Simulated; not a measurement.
Reactions of FH$_{5}$O$_{2}$Si$_{2}$ (`O[SiH2][SiH](O)F`).

Program: an electronic-structure code. Geometries: PBE0-D4/def2-TZVP. ΔE: electronic, gas phase. CBS: MP2 limit from def2 TZ/QZ plus the TZ coupled-cluster correction, frozen cores. This one scheme is used for every species. Open shells (•) are unrestricted, without spin–orbit coupling. For Ge outer-core shells are correlated without core-valence functions, which leaves a few kJ/mol of doubt a bond. Scalar relativity is left out up to krypton. Each species was taken in one conformer, which may not be the lowest.

```
                                                                       reaction  CCSD(T)/CBS(def2) (eV)
        `O[SiH2][SiH](O)F` + `C[NH][GeH3]` → `C[N]([GeH3])[SiH2]O` + `O[SiH2]F`                   -1.02
                               `O[SiH2][SiH](O)F` + H₂ → `O[SiH3]` + `O[SiH2]F`                       ?
                              `O[SiH2][SiH](O)F` → `[OH]`• + `O[SiH](F)[SiH2]`•                    5.37
         `O[SiH2][SiH](O)F` + `[NH2][GeH3]` → `O[SiH](F)[NH][GeH3]` + `O[SiH3]`                   -1.10
                    `O[SiH2][SiH](O)F` + `CCOBF` → `CC[SiH](O)F` + `O[SiH2]OBF`                   -2.16
`O[SiH2][SiH](O)F` + `S[SiH]1C[SiH2]1` → `O[SiH2][SiH2]F` + `O[Si]1(S)C[SiH2]1`                    0.22
                            `O[SiH2][SiH](O)F` + CH₄ → `C[SiH2][SiH](O)F` + H₂O                       ?
    `O[SiH2][SiH](O)F` + `C[O][AlH][NH2]` → `[NH2][AlH][SiH2]O` + `CO[SiH](O)F`                    0.02
                            `O[SiH2][SiH](O)F` + CH₄ → `C[SiH](O)[SiH2]O` + H–F                    1.56
                     `O[SiH2][SiH](O)F` + `[SiH3]`• → `O[SiH][SiH](O)F`• + SiH₄                       ?
```

Q: Fill in the missing values. (An estimate is asked.)

A: Computed: `O[SiH2][SiH](O)F` + H₂ → `O[SiH3]` + `O[SiH2]F`: -0.37 eV; `O[SiH2][SiH](O)F` + CH₄ → `C[SiH2][SiH](O)F` + H₂O: +0.87 eV; `O[SiH2][SiH](O)F` + `[SiH3]`• → `O[SiH][SiH](O)F`• + SiH₄: -0.10 eV.

Largest T1 diagnostic: 0.015, for `O[SiH][SiH](O)F`•.

Wall times of runs on species here (2 to 14 atoms): PBE0-D4/def2-TZVP relaxation (27 runs), 0.15 s to 2.3 min each on 2 to 4 threads, plus one NVIDIA H100 GPU for 3 of the runs; PBE0-D4/def2-TZVP vibrational analysis (22 runs), 0.15 s to 4.6 min each on 2 to 4 threads, plus one NVIDIA H100 GPU for one of the runs. They ran on various AMD EPYC and Arm Neoverse processors (where recorded). Some hosts and some GPUs were shared, and the program was a development build.
